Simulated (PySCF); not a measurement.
## Steps of a relaxation of [Sm(CO3)]+

[Sm(CO3)]+ (singlet in the valence; each metal's 4f electrons, 5 of them, lie in its core potential, out of spins and levels). PySCF 2.14.0, RKS PBE0, Sm lcecp-1-SVP with ECP51, O def2-SVP, C def2-SVP; non-relativistic Hamiltonian with scalar-relativistic core potentials where named; density fitting; no spin-orbit coupling. Origin of the start: template. Columns: position (Å) and force (eV/Å). Energies are counted from the last step; some of the 8 steps are shown. Forces carry noise of the integration grid, about 0.01 to 0.03 eV/Å.

Run from Python with OMP_NUM_THREADS=2. Where DIIS fails, smearing, a level shift and second-order steps follow.
It took 23 s on 2 threads of Arm Neoverse V1, with other jobs on the host, from the converged density of the start.

```xyz
5
step 0  E = 2.586 eV
Sm    0.0000    0.0000   -0.8189     0.00    0.00    6.23
O     1.1000    0.0000    1.4233     0.40    0.00   -4.27
O    -1.1000    0.0000    1.4233    -0.40    0.00   -4.27
C     0.0000    0.0000    2.1033     0.00    0.00    5.62
O     0.0000    0.0000    3.3533     0.00    0.00   -3.32
```

```xyz
5
step 2  E = 0.208 eV
Sm    0.0000    0.0000   -0.4342     0.00    0.00   -1.89
O     1.0937    0.0000    1.2334     0.19    0.00    2.25
O    -1.0937    0.0000    1.2334    -0.19    0.00    2.25
C     0.0000    0.0000    2.1537     0.00    0.00   -4.79
O     0.0000    0.0000    3.2981     0.00    0.00    2.18
```

```xyz
5
step 5  E = 0.000 eV
Sm    0.0000    0.0000   -0.4542     0.00    0.00   -0.11
O     1.0990    0.0000    1.2740    -0.01    0.00    0.09
O    -1.0990    0.0000    1.2740     0.01    0.00    0.09
C     0.0000    0.0000    2.1079     0.00    0.00    0.06
O     0.0000    0.0000    3.2825     0.00    0.00   -0.14
```

**Question.** Where does the relaxation end?

**Answer.** It converges at step 7 in C2v:
```xyz
5
step 7  E = 0
Sm    0.0000    0.0000   -0.4562
O     1.0988    0.0000    1.2757
O    -1.0988    0.0000    1.2757
C     0.0000    0.0000    2.1078
O     0.0000    0.0000    3.2814
```

**Question.** How did the contacts change?

**Answer.** 
| contact | start (Å) | end (Å) |
| --- | --- | --- |
| Sm1–O2 (CO3) | 2.497 | 2.051 |


An lcecp potential fixes the number of 4f electrons, so in runs with it no electron can move into or out of that shell.
